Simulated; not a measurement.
Energy profile

The step: C₂H₄FI (CC(F)I) → C₂H₃F (C=CF) + HI; bonds formed: I1–H8; bonds broken: I1–C2, C5–H8 (atoms numbered as in the saddle structure below).

```xyz
8
angstrom
I -2.6454 -0.1880 0.3872
C 0.3815 -0.6757 -0.3630
F 0.3829 -0.7982 -1.6453
H 0.2343 -1.6095 0.1692
C 0.5171 0.5841 0.2278
H 0.8714 1.3768 -0.4244
H 0.9249 0.5651 1.2357
H -0.6666 0.7455 0.4128
```

Electronic energies by CCSD(T) at an estimated basis limit (MP2 extrapolated from triple and quadruple zeta, plus CCSD(T) − MP2 in triple zeta), on PBE0-D4/def2-TZVP structures; C2H4FI, singlet; no counterpoise correction. Program: an electronic-structure code. Basis: def2-TZVPP and def2-QZVPP. Cores are frozen in the correlated methods. Filled d shells of the heavier atoms are correlated. Core potentials replace the inner electrons of the atoms past krypton. The def2 sets are not built for correlating such inner shells, so the correlated values are less sure here. Extrapolation: Hartree–Fock as exp(−7.88 √X), correlation as X^−2.97.

**Question.** Give the profile in kJ/mol, counted from the start structure. (To be estimated.)

**Answer.** By the calculation:
| point | kJ/mol |
| --- | --- |
| start structure | 0.0 |
| saddle | 231.8 |
| end structure | 94.3 |
| separated: HI (I1, H8; singlet) + C2H3F (linked as [CH2][CH][F]; C2, F3, H4, C5, H6, H7; singlet) | 101.8 |

The T1 diagnostic stays at or below 0.029. The T1 diagnostic is large here, which may signal multireference character or strong orbital relaxation, so CCSD(T) is less sure.

For scale, one of the runs: CCSD(T)/def2-TZVPP, 199 basis functions (an equivalent command: `dft run in.yaml --threads 4`). The run took 97 s on 4 CPU threads (shared host), with 2.9 GiB of host memory at its peak.
